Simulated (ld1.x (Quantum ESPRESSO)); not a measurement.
# Pseudopotential generation for Cf: TM, PBEsol, scalar-relativistic.

| Quantity | Value |
| --- | --- |
| Element | Cf |
| Generator | ld1.x (Quantum ESPRESSO) 7.5 |
| Type | norm-conserving Troullier–Martins (Kleinman–Bylander form) |
| Functional | PBEsol |
| Relativity | scalar-relativistic |
| Frozen core | [Xe] 4f14 5d10 6s2 |
| Valence charge | 18 |
| Reference configuration | 5f10 6p6 6d0 7s2 7p0 |
| Partial waves | 7s (bound): rc 2.60 bohr; 6p (bound): rc 2.05 bohr; 5f (bound): rc 0.35 bohr; 6d (bound, empty): rc 2.55 bohr |
| Local potential | the d channel |
| Core correction | Bessel-smoothed model core inside 0.25 bohr |

**Question.** Is a potential produced?

**Answer.** No. ld1.x (Quantum ESPRESSO) 7.5 stopped with "run_pseudo: Errors in PS-KS equation": the pseudo-atom solver did not find the valence states with the expected number of nodes, which is the usual sign of a ghost state. The 5f radius of 0.35 bohr lies inside the outermost node of the all-electron wave at 0.38 bohr. Before that it printed "Warning: n=4, l=3 expected 0 nodes, found 1".

Cost: the calculation behind this lasted 0.75 s of wall time on one thread (processor not recorded).
